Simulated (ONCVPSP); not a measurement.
## How hard is this aluminium (Al) ONCV potential?

| Quantity | Value |
| --- | --- |
| Element | Al |
| Generator | ONCVPSP 4.0.1 |
| Type | optimised norm-conserving Vanderbilt (ONCV) |
| Functional | PBEsol |
| Relativity | scalar-relativistic |
| Frozen core | [Ne] |
| Valence charge | 3 |
| Reference configuration | 3s2 3p0.5 (charge +0.5) |
| Partial waves | 3s: rc 2.15 bohr, ncon 4, nbas 9, qcut 3.1 1/bohr, 2 projectors, debl 2.5 Ha; 3p: rc 2.25 bohr, ncon 4, nbas 7, qcut 4.1 1/bohr, 2 projectors, debl 1.3 Ha |
| Local potential | polynomial inside 2.10 bohr (lpopt 5, dvloc0 2 Ha) |
| Core correction | Teter function, fcfact 5.5, rcfact 1.4 |

Problem. For each optimised wave give the share of its norm inside rc, the residual kinetic energy above qcut (Ha) and the cutoffs (Ha) for errors of 10, 1, 0.1 and 0.01 mHa per electron.

Solution.

| wave | norm inside rc | residual KE | 10 mHa | 1 mHa | 0.1 mHa | 0.01 mHa |
| --- | --- | --- | --- | --- | --- | --- |
| 3s | 0.417 | 9.9e-04 | 2.8 | 5.0 | 30.6 | 50.9 |
| s projector 2 | 0.141 | 5.8e-02 | 7.2 | 32.8 | 62.4 | 70.0 |
| 3p | 0.266 | 5.7e-06 | 1.3 | 2.3 | 5.7 | 7.9 |
| p projector 2 | 0.143 | 8.7e-05 | 2.6 | 4.2 | 8.0 | 36.6 |

The occupied waves need 5.0 Ha and 31 Ha for 1 and 0.1 mHa. The cutoffs count occupied waves only; projector 2 of the s channel, the hardest unoccupied one, needs 33 Ha at the loose tolerance.

Timing: the ONCVPSP run behind this took 2.8 s of wall time on one thread (processor not recorded).
